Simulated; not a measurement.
`N[Si@H](Cl)/C=C\[Si@@H](N)Cl` + `C=N` → `C=N[SiH](N)Cl` + `C=C[SiH](N)Cl`  (ligand exchange at the Si–C bond)

Calculated with an electronic-structure code (gas phase, PBE0-D4/def2-TZVP geometries, no zero-point term in ΔE). CBS: MP2 limit from def2 TZ/QZ plus the TZ coupled-cluster correction, frozen cores. This one scheme is used for every species. DFT in def2-TZVPP. HSE06 is defined as in plane-wave codes. Each species was taken in one conformer, which may not be the lowest.

```tsv
level	ΔE (kcal/mol)
PBE0-D4	-10.0
r2SCANh-D4	-11.7
HSE06-D4	-10.1
ωB97X-V	-11.6
r2SCANh	-12.6
BHLYP	-15.0
HF/CBS(def2)	-18.0
MP2/CBS(def2)	-12.4
```

Problem. What does CCSD(T)/CBS give? (Best estimate.)

Solution. The program gave: -11.7 kcal/mol. The listed levels differ from it by 1.7, 0.0, 1.6, 0.1, -0.9, -3.3, -6.3, -0.7 kcal/mol.

Largest T1 diagnostic among the species: 0.012.

From PBE to PBE0 (25 % exact exchange), in def2-TZVPP and without D4, ΔE moves by −1.0 kcal/mol. Leaving LDA and LC-ωPBE aside and taking each functional with its dispersion term where it has one, the values, not all of them listed here, spread over 5.0 kcal/mol, from B2PLYP to revPBE-D4. LDA lies +1.2 kcal/mol from PBE without D4. The D4 term adds +3.5 kcal/mol with B3LYP and +2.1 kcal/mol with PBE0; it sums over pairs of atoms, weighted by their polarisabilities, and B3LYP, whose exchange is more repulsive, gets the larger term.

B3LYP here is the variant with VWN-RPA as its local correlation; programs differ in this.

CCSD(T)/CBS has its own doubt, a few kJ/mol and more with outer-core shells, so smaller differences from it don't rank the levels.

Wall times of runs on species here (5 to 16 atoms): revPBE-D4/def2-TZVPP single point (4 runs), 1.1 to 29 s each on 2 to 4 threads, plus one NVIDIA H100 GPU for one of the runs; PBE0-D4/def2-TZVP vibrational analysis (4 runs), 11 s to 3.2 min each on 2 to 4 threads, plus one NVIDIA H100 GPU for one of the runs. The processor was Arm Neoverse V2 (where recorded). Some hosts and some GPUs were shared, and the program was a development build.
